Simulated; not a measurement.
Input (PBE/def2-TZVPD):

Input:
```yaml
crystal:
  periodic: [false, false, false]
  atoms:
    - {symbol: Se, position_ang: [-0.00497822, -0.00918719, 0.17570820]}
    - {symbol: Cl, position_ang: [1.57845378, 1.84451912, -0.03516462]}
    - {symbol: Cl, position_ang: [-1.56849733, -1.82614473, -0.31625177]}
basis:
  gaussian:
    orbitals: def2-TZVPD
hamiltonian:
  xc: {name: PBE}
total_charge: -1
magnetization: {spin_polarized: true, initial_magnetization: 1}
output: {forces: true}
```

Output:

```
Functional definition: PBE
integrals: 0.08 GiB planned
983 factors; their error is unknown
mean field: 0.60 GiB planned
mean field evaluation 1: about -90377.9001 eV, gradient 1.6e1 eV
mean field evaluation 2: about -90376.3072 eV, gradient 2.4e1 eV
mean field evaluation 4: about -90378.6502 eV, gradient 6.5e-1 eV
mean field evaluation 8: about -90378.6519 eV, gradient 4.9e-2 eV
mean field evaluation 16: about -90378.6335 eV, gradient 2.3e-5 eV
mean field evaluation 32: about -90378.5107 eV, gradient 3.8e-6 eV
mean field -90378.63353039 eV, -3321.3535214038 hartree, gradient 2.3e-6 eV, S^2 0.752295; 4 other end points of the search recorded, 0 dependent functions left out
the calculation of the forces begins
reference -90378.63358121 eV, -3321.3535232715 hartree; 35, 34 occupied and 114, 115 virtual orbitals, 983 factors
Total energy: -90378.63358121 eV, -3321.3535232715 hartree
Atom 0 at    -0.004978    -0.009187     0.175708 Å, force     0.001545     0.002852    -0.054540 eV/Å
Atom 1 at     1.578454     1.844519    -0.035165 Å, force    -0.081999    -0.096170     0.020015 eV/Å
Atom 2 at    -1.568497    -1.826145    -0.316252 Å, force     0.080454     0.093318     0.034525 eV/Å
Dipole moment:    -0.003001    -0.005539     0.105935 e Å
```
